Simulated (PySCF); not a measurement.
CaCl (SMILES [Cl][Ca+]), charge +1, singlet, at a GFN2-xTB geometry (such geometries of metal compounds can be far from the true shape).

Input for PySCF:
```python
from pyscf import gto, scf, dft

mol = gto.M(
    atom='''
Ca   -0.000000   -0.000000   -1.062485
Cl    0.000000    0.000000    1.249982
''',
    basis='6-31g',
    charge=1,
    spin=0,
    verbose=4,
)

mf = dft.RKS(mol)
mf.xc = 'b3lyp'
mf.kernel()
```

Task: Estimate the number of basis functions that B3LYP/6-31G run with PySCF returns for this input.

Result: 30

Task: Give the Mulliken (on the basis functions themselves) charges in atom order at the level B3LYP/6-31G.

Result: Ca1 1.62, Cl2 -0.62

Task: What nuclear repulsion energy does B3LYP/6-31G give?

Result: 77.8045 Eh

Task: What HOMO energy does B3LYP/6-31G give?

Result: -12.14 eV

Task: What total energy does B3LYP/6-31G give?

Result: -1137.512119 Ha
